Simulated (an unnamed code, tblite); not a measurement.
Cost and result up the ladder for C₁₃H₂₄S₃Ti (relaxed from a model of TiCp*(SMe)3, whose bonding it doesn't keep) (41 atoms). Charge 0, multiplicity 1. Geometry: r2SCAN-D4/def2-SVP.

```xyz
41

Ti    0.538    0.428   -0.314
C    -2.147   -1.710   -0.880
C    -1.328   -0.999    0.146
C    -0.215   -1.523    0.873
C     0.315   -2.916    0.764
C     0.191   -0.536    1.834
C     1.313   -0.655    2.814
C    -0.678    0.586    1.709
C    -0.687    1.784    2.604
C    -1.608    0.306    0.651
C    -2.748    1.166    0.201
H    -3.084   -2.088   -0.433
H    -1.615   -2.577   -1.299
H    -2.421   -1.040   -1.710
H     1.358   -2.986    1.102
H     0.285   -3.285   -0.272
H    -0.287   -3.599    1.388
H     1.850    0.301    2.919
H     0.939   -0.938    3.814
H     2.045   -1.410    2.498
H     0.326    2.036    2.950
H    -1.315    1.591    3.493
H    -1.099    2.673    2.105
H    -2.650    2.202    0.558
H    -3.705    0.775    0.592
H    -2.825    1.188   -0.898
S    -0.123    0.712   -2.554
C     0.128   -0.860   -3.448
H     0.003   -0.661   -4.523
H    -0.613   -1.612   -3.143
H     1.135   -1.257   -3.253
S     2.321   -0.988   -0.646
C     3.389   -0.029   -1.778
H     2.797    0.395   -2.603
H     4.159   -0.709   -2.174
H     3.866    0.796   -1.230
S     1.772    2.272    0.301
C     0.346    3.155   -0.419
H     0.627    3.642   -1.364
H    -0.052    3.893    0.293
H    -0.503    2.475   -0.666
```

The unnamed code on 2 threads of AMD EPYC 7R13 on a shared host and a share (18 GiB) of an NVIDIA H100 80GB HBM3; xTB runs through tblite. Times are rough, summed over both states, and most runs start from the orbitals of an earlier one. PBE0-D4/def2-TZVP serves as the yardstick here, not as an exact answer. The other state is a doublet.

The xTB rows come from tblite. Single mean-field runs in def2-TZVP are fitted with def2-universal-jkfit.

Raw xTB energies of ions are shifted by several eV.

```
                          level  functions  vertical IE (eV)  difference from PBE0-D4/def2-TZVP (eV)
                       GFN2-xTB        112             11.55                                    4.25
               PBE-D4/def2-TZVP        703              6.99                                   -0.31
PBE0-D4/def2-TZVP (with forces)        703              7.30                                    0.00
               B97M-V/def2-TZVP        703              7.17                                   -0.13
                       GFN1-xTB        136             12.52                                    5.22
```

Q: Estimate how long each takes.

A: PBE0-D4/def2-TZVP (with forces) 24 s; PBE-D4/def2-TZVP 24 s; B97M-V/def2-TZVP 36 s. On shared hardware such times vary by a factor of up to 3.

Wall time of the runs with 41 atoms in the input: PBE0-D4/def2-TZVP single point in the unnamed code (2 runs), 10 to 14 s each on one NVIDIA H100 GPU, with 2 threads; PBE-D4/def2-TZVP single point in the unnamed code (2 runs), 8 to 16 s each on one NVIDIA H100 GPU, with 2 threads; B97M-V/def2-TZVP single point in the unnamed code (2 runs), 17 to 19 s each on one NVIDIA H100 GPU, with 2 threads. They ran on 2 threads of AMD EPYC 7R13, plus one NVIDIA H100 GPU. The times give a sense of scale, and aren't a controlled comparison. The machines and some GPUs were shared, so the times are rough. The unnamed code was a development build.
